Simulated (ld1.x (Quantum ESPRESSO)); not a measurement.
Configuration tests for Ni (ultrasoft)

ld1.x (Quantum ESPRESSO) 7.5 input, shortened:

```
&input
   title='Ni', zed=28., rel=2, dft='PZ', iswitch=3,
   config='[Ar] 3d8 4s2 4p0', rel_dist='average'
 /
 &inputp
   pseudotype=3, tm=.true., lloc=-1, rcloc=0.65,
   nlcc=.true., new_core_ps=.true., rcore=0.75
 /
6
3S  1  0   2.00   0.00  1.00  1.20  0.0
4S  2  0   2.00   0.00  1.00  1.20  0.0
3P  2  1   6.00   0.00  1.10  1.15  0.0
4P  3  1   0.00   0.00  1.10  1.15  0.0
3D  3  2   8.00   0.00  0.70  0.85  0.0
3D  3  2   0.00   0.35  0.70  0.85  0.0
 &test
   configts(1)='3s2 3p6 3d8 4s2 4p0'
 /
```

Open shells are filled in proportion to 2j + 1 (rel_dist='average').

Energies are relative to the spin-unpolarised reference configuration 3s2 3p6 3d8 4s2 4p0; without spin polarisation the order of configurations can differ from experiment. The frozen-core shift is the all-electron ΔE with the core orbitals held at their reference shape minus the fully relaxed ΔE.

Its overlap operator is not positive definite in a basis up to 400 Ry (lowest eigenvalue s -0.13, p1/2 -0.34, p3/2 -0.30), so the file is unfit for use: the generalised eigenproblem breaks down once the basis is large enough, and its test numbers describe a broken file.

| valence configuration | charge | ΔE all-electron (eV) | error AE − PS (meV) | frozen-core shift (meV) |
| --- | --- | --- | --- | --- |
| 3s2 3p6 3d8 4s1 4p0 | +1 | 9.601 | +943 | 0.0 |
| 3s2 3p6 3d8 4s0 4p0 | +2 | 27.260 | +2603 | +0.1 |
| 3s2 3p6 3d7 4s0 4p0 | +3 | 65.058 | +2591 | 0.0 |
| 3s2 3p6 3d7 4s2 4p0 | +1 | 16.406 | -1364 | +0.2 |
| 3s2 3p6 3d8.5 4s1.5 4p0 | 0 | -1.201 | +839 | +0.1 |
| 3s2 3p6 3d8 4s0 4p2 | 0 | 9.676 | +1102 | 0.0 |
| 3s2 3p6 3d8 4s1.5 4p0 | +0.5 | 3.843 | +391 | 0.0 |

A Bessel basis up to 400 Ry misses an occupied level by 0.09 Ry, so cutoffs and ghosts were not judged.  The potential misses its own reference levels by up to 1.3 eV, so it is not fit for use.

Cost: the run behind this needed 3.6 s (wall time) on one thread (processor not recorded).
